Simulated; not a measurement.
Input:

Input:
```yaml
crystal:
  periodic: [false, false, false]
  atoms:
    - {symbol: B, position_ang: [-0.79352937, 0.07341225, -0.00687668]}
    - {symbol: N, position_ang: [0.75829670, -0.18305443, 0.03438040]}
    - {symbol: H, position_ang: [-1.31063212, -0.66990919, -0.85355781]}
    - {symbol: H, position_ang: [-1.11257612, 1.25287133, -0.29288637]}
    - {symbol: H, position_ang: [-1.28302308, -0.18833522, 1.10157951]}
    - {symbol: H, position_ang: [1.19392406, 0.45212424, 0.69991940]}
    - {symbol: H, position_ang: [1.17187716, 0.06756860, -0.86133418]}
basis:
  gaussian:
    orbitals: aug-cc-pVTZ
total_charge: -1
magnetization: {spin_polarized: false}
correlation: {method: ccsd_t, electrons: outside_noble_gas}
```

### Question
What final total energy does it print?

### Answer
-82.48681 Eh (CCSD(T)/aug-cc-pVTZ). The basis has 207 functions. The run takes around 40 core-seconds (rough).

It need not be the lowest isomer of its formula. Whether it binds its extra electron was not tested at this geometry.
